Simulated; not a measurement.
`C=[C](F)[GeH3]` and `C=[C](Cl)[GeH3]` differ in one element.

PBE0-D4/def2-TZVP geometries, multiplicity 1.

Scalar relativity is left out up to krypton.

```csv
property,`C=[C](F)[GeH3]`
zero-point energy (PBE0-D4/def2-TZVP) / kJ/mol,151.2
LUMO energy (PBE0/def2-TZVPP) / eV,-0.19
HOMO energy (B3LYP/def2-TZVPP) / eV,-7.51
HOMO energy (ωB97M-V/def2-TZVPP) / eV,-9.98
"ideal-gas entropy at 298 K and 1 bar (rigid rotor, harmonic PBE0-D4/def2-TZVP) / J/(mol·K)",320
HOMO energy (PBE/def2-TZVPP) / eV,-6.51
```

Problem. Give the same properties after the change, and the shifts. (Estimate.)

Solution. Computed: 
```
                                                                                  property  `C=[C](Cl)[GeH3]`  shift
                                            zero-point energy (PBE0-D4/def2-TZVP) / kJ/mol              148.0   -3.2
                                                        LUMO energy (PBE0/def2-TZVPP) / eV              -0.57  -0.38
                                                       HOMO energy (B3LYP/def2-TZVPP) / eV              -7.36   0.15
                                                     HOMO energy (ωB97M-V/def2-TZVPP) / eV              -9.79   0.19
ideal-gas entropy at 298 K and 1 bar (rigid rotor, harmonic PBE0-D4/def2-TZVP) / J/(mol·K)                330     10
                                                         HOMO energy (PBE/def2-TZVPP) / eV              -6.44   0.07
```

With PBE0 the HOMO rises by 0.13 eV and the LUMO falls by 0.38 eV, so the gap narrows by about 0.51 eV. PBE moves the HOMO by 0.07 eV and ωB97M-V by 0.19 eV.

Positive LUMOs are unbound, so they and the gaps depend on the basis.

B3LYP here is the variant with VWN-RPA as its local correlation; programs differ in this.

Wall times of runs on species here (9 atoms): PBE0-D4/def2-TZVPP single point (2 runs), 2.2 s each; B97M-V/def2-TZVPP single point (2 runs), 5.5 to 7.5 s each; wB97M-V/def2-TZVPP single point (2 runs), 7.5 to 9 s each; PBE0-D4/def2-TZVP relaxation (2 runs), 17 to 66 s each; PBE0-D4/def2-TZVP vibrational analysis (2 runs), 95 to 98 s each. They ran on 4 threads of Arm Neoverse V1 or Intel Xeon at 2.6 GHz. The hosts were shared, and the program was a development build.
